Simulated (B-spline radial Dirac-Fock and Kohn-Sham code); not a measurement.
**Compton profile of At⁸³⁺**

System: astatine as At⁸³⁺, configuration 1s2.

Model: the impulse approximation on configuration-average Dirac-Fock orbitals. Program: a B-spline atomic structure program. pz is in atomic units of momentum; subshell profiles are per electron, for a selection of subshells; open shells are spread over both j values by their weights.

| pz | J total | J 1s1/2 |
| --- | --- | --- |
| 0 | 0.01664 | 0.00832 |
| 2.5 | 0.01661 | 0.00830 |
| 3 | 0.01659 | 0.00830 |
| 4 | 0.01655 | 0.00828 |
| 5 | 0.01650 | 0.00825 |
| 7 | 0.01638 | 0.00819 |
| 10 | 0.01610 | 0.00805 |
| 15 | 0.01547 | 0.00773 |
| 20 | 0.01464 | 0.00732 |
| 30 | 0.01259 | 0.00630 |
| 40 | 0.01036 | 0.00518 |
| 60 | 0.006432 | 0.00322 |
| 100 | 0.002235 | 0.00112 |

J(0) = 0.01664. The 1s1/2 subshell gives the largest part, 100 %.

Mean momentum ⟨p⟩ by subshell (a.u.): 1s1/2 96.7.

Values without a named source are computed, but for edge energies of neutral atoms, which are taken from tables.
